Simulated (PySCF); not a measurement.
One of the candidates below gave these computed data.

All candidates are C5H14AlN.

- 1H NMR: chemical shifts (computed TMS as zero) by class: 4.10 (2 H), 2.34 (6 H), 2.22 (2 H), 1.77 (2 H), 0.24 (2 H) ppm [GIAO PBE0/pcSseg-1]
- UV, first state: lowest singlet excitation: 5.82 eV (213 nm, f = 0.011) [TDDFT B3LYP/def2-SVPD]
- NMR, other nuclei: isotropic shieldings of nuclei other than C and H, by class: 216 (1 N), 389 (1 Al) ppm [GIAO PBE0/pcSseg-1]
- 13C NMR: chemical shifts (computed TMS as zero) by class: 65.3 (1 C), 47.3 (2 C), 26.7 (1 C), 3.4 (1 C) ppm [GIAO PBE0/pcSseg-1]
- Rotational structure: rotational constants A, B, C: 2.777, 1.947, 1.555 GHz [PBE0-D3(BJ)/def2-SVP]
- UV, strongest line: among the 10 lowest singlet transitions: S9 at 7.19 eV (173 nm, f = 0.093) [TDDFT B3LYP/def2-SVPD]
- Valence photoelectron: vertical ionisation energy: 8.70 eV [ΔSCF B3LYP/def2-SVPD]
- XPS: C1s 288.9, C1s 290.5, C1s 291.7, C1s 292.0 (×2), N1s 406.2, Al1s 1564.9 eV [ΔSCF SCAN, pcX-2 on the ionised atom, pcseg-1 elsewhere, spin-free X2C]

Electronic properties: PySCF, gas phase, density fitting. Levels stand in brackets. One conformer (not necessarily the lowest) at the PBE0-D3(BJ)/def2-SVP geometry, without solvent, vibrations or thermal averaging. NMR values are class means; diastereotopic atoms form classes of their own.

**Question.** Which candidate is it?
A. `CC[CH2][AlH][N](C)C`
B. `C[N@@H+]([AlH3-])C1CCC1`
C. `C=CC[N+](C)(C)[AlH3-]`
D. `C[N+]1(C)CC[CH2][AlH2-]1`
E. `C[CH2][Al@@H-]([NH3+])[CH]1CC1`

**Answer.** D. It is `C[N+]1(C)CC[CH2][AlH2-]1`. Numbering: `[CH3:1][N+:2]1([CH3:3])[CH2:4][CH2:5][CH2:6][AlH2-:7]1`. 5 carbons fall into 4 classes; from least to most shielded: ring sp3 carbon bound to nitrogen [C4] (65.3 ppm), N-methyl carbon [C1/C3] (47.3 ppm, 2 C, up to 4.3 ppm apart in this geometry), ring CH2 carbon [C5] (26.7 ppm), ring CH2 carbon [C6] (3.4 ppm). Hydrogen classes from least to most shielded: 2 H on an aluminium bonded to C, N and 2 H, Al7 (4.10 ppm), 6 H on 2 N-methyl carbons, C1/C3 (2.34 ppm, a mean of values up to 1.3 ppm apart in this geometry), 2 H on an sp3 carbon bound to nitrogen, C4 (2.22 ppm), 2 H on a ring CH2 carbon, C5 (1.77 ppm), 2 H on a ring CH2 carbon, C6 (0.24 ppm). The other shieldings belong to: 216 ppm, nitrogen bonded to Al and 3 C [N2]; 389 ppm, aluminium bonded to C, N and 2 H [Al7]. The core levels belong to: C1s 288.9 eV, ring CH2 carbon [C6]; C1s 290.5 eV, ring CH2 carbon [C5]; C1s 291.7 eV, sp3 carbon bound to nitrogen [C4]; C1s 292.0 eV, N-methyl carbon [C1/C3]; N1s 406.2 eV, nitrogen bonded to Al and 3 C [N2]; Al1s 1564.9 eV, aluminium bonded to C, N and 2 H [Al7]. One atom of each topological class was ionised and stands for its class. The first electron is taken from the HOMO, whose largest Löwdin shares are 0.41 on a ring CH2 carbon, 0.21 on the aluminium bonded to C, N and 2 H, 0.09 on a ring CH2 carbon and 0.06 on an Al–H hydrogen. The optimised geometry has point group C1 and is an asymmetric top.

The others, at the same levels:
- `C[CH2][Al@@H-]([NH3+])[CH]1CC1` fails: its computed core binding energies are C1s 288.8, C1s 288.9, C1s 289.9, C1s 290.0, C1s 290.2, N1s 407.5, Al1s 1564.8 eV, rotational constant A is 3.850 GHz (against 2.777 GHz) and smallest rotational constant is 0.896 GHz (against 1.555 GHz).
- `CC[CH2][AlH][N](C)C` fails: its computed core binding energies are C1s 289.4, C1s 290.3, C1s 290.4, C1s 291.2 (×2), N1s 403.7, Al1s 1565.8 eV, rotational constant A is 4.242 GHz (against 2.777 GHz) and smallest rotational constant is 0.816 GHz (against 1.555 GHz).
- `C[N@@H+]([AlH3-])C1CCC1` fails: its computed core binding energies are C1s 290.9, C1s 291.0, C1s 291.0, C1s 291.9, C1s 292.2, N1s 406.5, Al1s 1565.1 eV, rotational constant A is 3.554 GHz (against 2.777 GHz) and smallest rotational constant is 1.050 GHz (against 1.555 GHz).
- `C=CC[N+](C)(C)[AlH3-]` fails: its computed core binding energies are C1s 290.8, C1s 291.1, C1s 292.0 (×2), C1s 292.0, N1s 406.3, Al1s 1565.1 eV, rotational constant A is 3.571 GHz (against 2.777 GHz) and smallest rotational constant is 1.160 GHz (against 1.555 GHz).

Each candidate is one conformer, not necessarily the lowest. The conformers computed, where there is a choice (atom-mapped SMILES and torsion angles):
- `[CH3:1][CH2:2][Al@@H-:3]([NH3+:4])[CH:5]1[CH2:6][CH2:7]1`: C1–C2–Al3–N4 54°, C2–Al3–C5–C6 120°
- `[CH3:1][CH2:2][CH2:3][AlH:4][N:5]([CH3:6])[CH3:7]`: C1–C2–C3–Al4 -179°, C2–C3–Al4–N5 69°, C3–Al4–N5–C6 2°
- `[CH3:1][N@@H+:2]([AlH3-:3])[CH:4]1[CH2:5][CH2:6][CH2:7]1`: C1–N2–C4–C5 169°
- `[CH2:1]=[CH:2][CH2:3][N+:4]([CH3:5])([CH3:6])[AlH3-:7]`: C1–C2–C3–N4 -115°, C2–C3–N4–C5 63°

The conformers of `C[N+]1(C)CC[CH2][AlH2-]1` aren't listed.

Run times: 12 timed runs behind this (inputs of 21 atoms) took 31 s to 8.4 min of wall time each (median 2.8 min), on one thread of various Arm Neoverse and Intel Xeon processors (where recorded). Of these: PBE0/pcSseg-1 NMR shielding, 31 s; PBE0-D3(BJ)/def2-SVP geometry optimisation (5 runs), 1.7 to 8.4 min each; TDDFT B3LYP/def2-SVPD, 4.4 min. The times give a sense of scale, and aren't a controlled comparison. Some hosts were shared with other jobs, which can slow a run.
